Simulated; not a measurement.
Consider the ligand exchange at the Si–C bond: `C[SiH3]` + `C[SiH](O)S` → `C[SiH](S)O[SiH3]` + CH₄.

Program: an electronic-structure code. Geometries: PBE0-D4/def2-TZVP. ΔE: electronic, gas phase. CBS: MP2 limit from def2 TZ/QZ plus the TZ coupled-cluster correction, frozen cores. This one scheme is used for every species. DFT in def2-TZVPP. B3LYP here is the variant with VWN-RPA as its local correlation; programs differ in this. One conformer a species, not always the lowest.

```json
{"level": "PBE-D4", "ΔE (kcal/mol)": "-23.1", "difference from CCSD(T)/CBS": "3.4"}
{"level": "r2SCAN-D4", "ΔE (kcal/mol)": "-25.7", "difference from CCSD(T)/CBS": "0.8"}
{"level": "PBE0-D4", "ΔE (kcal/mol)": "-24.3", "difference from CCSD(T)/CBS": "2.2"}
{"level": "B3LYP-D4", "ΔE (kcal/mol)": "-27.4", "difference from CCSD(T)/CBS": "-0.9"}
{"level": "ωB97X-V", "ΔE (kcal/mol)": "-25.9", "difference from CCSD(T)/CBS": "0.6"}
{"level": "ωB97M-V", "ΔE (kcal/mol)": "-25.7", "difference from CCSD(T)/CBS": "0.8"}
{"level": "B2PLYP", "ΔE (kcal/mol)": "-26.5", "difference from CCSD(T)/CBS": "0.0"}
{"level": "PBE", "ΔE (kcal/mol)": "-21.9", "difference from CCSD(T)/CBS": "4.6"}
{"level": "r2SCAN", "ΔE (kcal/mol)": "-25.4", "difference from CCSD(T)/CBS": "1.1"}
{"level": "PBE0", "ΔE (kcal/mol)": "-23.2", "difference from CCSD(T)/CBS": "3.3"}
{"level": "B3LYP", "ΔE (kcal/mol)": "-25.6", "difference from CCSD(T)/CBS": "0.9"}
{"level": "HF/def2-TZVPP", "ΔE (kcal/mol)": "-29.7", "difference from CCSD(T)/CBS": "-3.2"}
{"level": "MP2/def2-TZVPP", "ΔE (kcal/mol)": "-26.9", "difference from CCSD(T)/CBS": "-0.4"}
{"level": "SCS-MP2/def2-TZVPP", "ΔE (kcal/mol)": "-27.6", "difference from CCSD(T)/CBS": "-1.1"}
{"level": "CCSD/def2-TZVPP", "ΔE (kcal/mol)": "-26.6", "difference from CCSD(T)/CBS": "-0.1"}
{"level": "CCSD(T)/def2-TZVPP", "ΔE (kcal/mol)": "-26.3", "difference from CCSD(T)/CBS": "0.2"}
{"level": "HF/def2-QZVPP", "ΔE (kcal/mol)": "-30.1", "difference from CCSD(T)/CBS": "-3.6"}
{"level": "MP2/def2-QZVPP", "ΔE (kcal/mol)": "-27.2", "difference from CCSD(T)/CBS": "-0.7"}
{"level": "SCS-MP2/def2-QZVPP", "ΔE (kcal/mol)": "-27.8", "difference from CCSD(T)/CBS": "-1.3"}
{"level": "HF/CBS(def2)", "ΔE (kcal/mol)": "-30.1", "difference from CCSD(T)/CBS": "-3.6"}
{"level": "MP2/CBS(def2)", "ΔE (kcal/mol)": "-27.1", "difference from CCSD(T)/CBS": "-0.6"}
{"level": "CCSD/CBS(def2)", "ΔE (kcal/mol)": "-26.8", "difference from CCSD(T)/CBS": "-0.3"}
{"level": "CCSD(T)/CBS", "ΔE (kcal/mol)": "-26.5", "difference from CCSD(T)/CBS": "0"}
```

Largest T1 diagnostic among the species: 0.011.

From PBE to PBE0 (25 % exact exchange), in def2-TZVPP and without D4, ΔE moves by −1.3 kcal/mol. The D4 term adds −1.8 kcal/mol with B3LYP and −1.1 kcal/mol with PBE0; it sums over pairs of atoms, weighted by their polarisabilities, and B3LYP, whose exchange is more repulsive, gets the larger term.

CCSD(T)/CBS has its own doubt, a few kJ/mol and more with outer-core shells, so smaller differences from it don't rank the levels.

Wall times of runs on species here (5 to 13 atoms): PBE-D4/def2-TZVPP single point (4 runs), 0.3 to 4.2 s each; B97M-V/def2-TZVPP single point (3 runs), 1 to 12 s each; r2SCAN-D4/def2-TZVPP single point (4 runs), 0.6 to 8.5 s each; wB97M-V/def2-TZVPP single point (4 runs), 0.9 to 23 s each; PBE0-D4/def2-TZVP vibrational analysis (3 runs), 1.7 s to 2.5 min each; CCSD(T)/def2-TZVPP single point (4 runs), 0.55 s to 6.6 min each. They ran on 2 to 4 threads of Arm Neoverse V1 or Arm Neoverse V2 (where recorded). Some hosts were shared, so the times are rough. The program was a development build.
